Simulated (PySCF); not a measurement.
C$_{6}$H$_{14}$AlO$_{2}$, quartet, geometry from GFN2-xTB of the parent state (such geometries of metal compounds can be far from the true shape) (a higher spin typed on purpose: with 79 electrons the molecule is a radical whose low-spin state is a doublet, and the quartet is expected to be an excited state).

The PySCF input:
```python
from pyscf import gto, scf, dft

mol = gto.Mole()
mol.atom = '''
    Al   -0.06489000    0.07302100   -0.02164304
    O    -0.74167654   -0.06797055    1.48959386
    C    -1.34465538   -0.24542795    2.74564705
    C    -0.78590050   -1.50056456    3.41016958
    C    -2.85912552   -0.33458999    2.58033630
    H    -1.09825445    0.63133145    3.36187800
    H    -1.01834050   -2.37111511    2.80068553
    H    -1.21833972   -1.62994522    4.39941019
    H     0.29471361   -1.42029144    3.50172023
    H    -3.23045922    0.56210354    2.08971305
    H    -3.10940379   -1.19546240    1.96417409
    H    -3.34096176   -0.43557428    3.54988716
    O     0.65408158    0.53404850   -1.44728820
    C     1.31114141    0.86830031   -2.64279541
    C     1.03030390   -0.19881636   -3.69715278
    C     2.80849146    1.01122591   -2.38542695
    H     0.90903608    1.83231394   -2.98664233
    H     1.41972441   -1.15698343   -3.36006985
    H     1.50101617    0.06744395   -4.64045946
    H    -0.04219118   -0.29480770   -3.84904116
    H     2.98151368    1.76371456   -1.61958686
    H     3.21151133    0.06291010   -2.03652311
    H     3.32323263    1.30570156   -3.29689835
'''
mol.basis = '3-21g'
mol.spin = 3
mol.verbose = 4
mol.build()

mf = dft.UKS(mol)
mf.xc = 'tpss'
mf = mf.density_fit(auxbasis='def2-universal-jkfit')
mf.kernel()
```

Question: What does this run give for the total energy, nuclear repulsion energy, number of basis functions, Mulliken (on the basis functions themselves) charges in atom order, <S^2>?

Answer: 
| Quantity | Value |
|---|---|
| total energy | -626.422384 Ha |
| nuclear repulsion energy | 508.1525 Eh |
| number of basis functions | 113 |
| Mulliken (on the basis functions themselves) charges in atom order | Al1 0.19, O2 -0.52, C3 0.04, C4 -0.58, C5 -0.58, H6 0.22, H7 0.22, H8 0.20, H9 0.23, H10 0.23, H11 0.23, H12 0.21, O13 -0.52, C14 0.04, C15 -0.58, C16 -0.58, H17 0.23, H18 0.22, H19 0.19, H20 0.23, H21 0.23, H22 0.23, H23 0.21 |
| <S^2> | 3.754 |

These values belong to the state on which the SCF converged, which isn't shown to be the lowest.
